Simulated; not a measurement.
Reactions of `BCCI`.

Computed with an electronic-structure code on PBE0-D4/def2-TZVP structures; ΔE is electronic, products minus reactants. CCSD(T)/CBS is the MP2 limit (def2-TZVPP, def2-QZVPP) plus CCSD(T) − MP2 in def2-TZVPP, frozen cores. This one scheme is used for every species, atoms too. Functionals use def2-TZVPP. No spin–orbit coupling; open shells (•) take unrestricted orbitals. Spin–orbit coupling would lower the free atoms: a little for B, C; strongly for I. def2 core potentials past Kr. Bonds to I are less sure, by a few kJ/mol each and by 10 to 20 or more in all where they break to atoms, as the def2 sets lack core-valence functions. Each species was taken in one conformer, which may not be the lowest.

```json
{"reaction": "`BCCI` + `CN[SiH2][SiH3]` → `BN(C)[SiH2][SiH3]` + `CCI`", "CCSD/CBS(def2) (eV)": "-1.56", "HF/CBS(def2) (eV)": "-1.45", "PBE-D4 (eV)": "-1.57"}
{"reaction": "`BCCI` → B• + 2 C• + 6 H• + I•", "CCSD/CBS(def2) (eV)": "35.92", "HF/CBS(def2) (eV)": "27.71", "PBE-D4 (eV)": "37.01"}
{"reaction": "`BCCI` + `O[SiH](S)Cl` → `BO[SiH](S)Cl` + `CCI`", "CCSD/CBS(def2) (eV)": "-1.36", "HF/CBS(def2) (eV)": "-1.48", "PBE-D4 (eV)": "-1.30"}
{"reaction": "`BCCI` + HCl → `BCCCl` + HI", "CCSD/CBS(def2) (eV)": "0.21", "HF/CBS(def2) (eV)": "0.08", "PBE-D4 (eV)": "0.17"}
{"reaction": "`BCCI` + NH₃ → `BCCN` + HI", "CCSD/CBS(def2) (eV)": "0.41", "HF/CBS(def2) (eV)": "0.27", "PBE-D4 (eV)": "0.38"}
{"reaction": "`BCCI` + `BF` → `BCBF` + `CI`", "CCSD/CBS(def2) (eV)": "-0.69", "HF/CBS(def2) (eV)": "-0.69", "PBE-D4 (eV)": "-0.76"}
```

**Question.** Give the CCSD(T)/CBS values in the same order. (Estimate.)

**Answer.** The program gave: -1.60, 36.38, -1.36, 0.22, 0.44, -0.69 eV.

Largest T1 diagnostic: 0.014, for B•.

Wall-clock times of runs on species here (2 to 15 atoms): PBE-D4/def2-TZVPP single point (14 runs), 0.25 to 3.7 s each; CCSD(T)/def2-QZVPP single point (5 runs), 0.95 to 63 s each; MP2/def2-QZVPP single point (9 runs), 6.5 to 40 s each; PBE0-D4/def2-TZVP vibrational analysis (12 runs), 1.5 s to 4.5 min each. They ran on 2 to 4 threads of various AMD EPYC and Arm Neoverse processors (where recorded). Some hosts were shared, and the program was a development build.
